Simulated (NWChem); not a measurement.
```json
[
 {"": "A", "SMILES": "C=CB(N)O", "formula": "C2H6BNO", "geometry optimised at": "B3LYP/6-31G* (spherical d)"},
 {"": "B", "SMILES": "C[S][Mg][F]", "formula": "CH3FMgS", "geometry optimised at": "PBE0/def2-SVP"},
 {"": "C", "SMILES": "[I][Cd][OH]", "formula": "CdHOI", "geometry optimised at": "PBE0/def2-SVP"},
 {"": "D", "SMILES": "[OH][Au]<-[OH2]", "formula": "AuH3O2", "geometry optimised at": "PBE-D3(BJ)/def2-SVP"}
]
```

### Question
Rank by dipole moment, lowest first, as NWChem gives it at B3LYP/def2-SVP; def2 core potentials past Kr. Flexible species stand in one conformer each, which need not be the lowest.

### Answer
C (1.52 D), B (1.80 D), A (2.67 D), D (5.79 D)
